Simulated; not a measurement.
Series BiMe2X: PBE0-D4/def2-SVP single points on relaxed structures, gas phase. Core potentials for Bi, no spin–orbit coupling. Binding counts from free atoms in the multiplicity of their measured ground term, without zero-point energy. The structures are stationary points that may keep the symmetry of their start.

```csv
species,atoms,state,geometry,HOMO (eV),LUMO (eV),gap (eV),binding per atom (eV),point group (within 0.1 Å)
BiMe2Cl (C2H6BiCl),10,singlet,B3LYP-D4/def2-SVP,-7.06,-1.33,5.73,3.43,–
BiMe2F (C2H6BiF),10,singlet,PBE0-D4/def2-SVP,-7.07,-0.88,6.18,3.50,–
```

(1) Estimate the rows for BiMe2Br (C2H6BiBr) (singlet, PBE0-D4/def2-SVP geometry).

(1) 
```json
{"species": "BiMe2Br (C2H6BiBr)", "atoms": "10", "state": "singlet", "geometry": "PBE0-D4/def2-SVP", "HOMO (eV)": "-6.98", "LUMO (eV)": "-1.47", "gap (eV)": "5.51", "binding per atom (eV)": "3.40", "point group (within 0.1 Å)": "Cs"}
```

The gap (eV) runs from 5.51 (BiMe2Br) to 6.18 (BiMe2F).

Run times: 9 of the runs behind this (inputs of 10 atoms) needed 1.2 to 77 s of wall time each (median 3.7 s), on 4 threads of various Arm Neoverse and Intel Xeon processors. The hosts were shared, so the times are rough. The program was a development build.
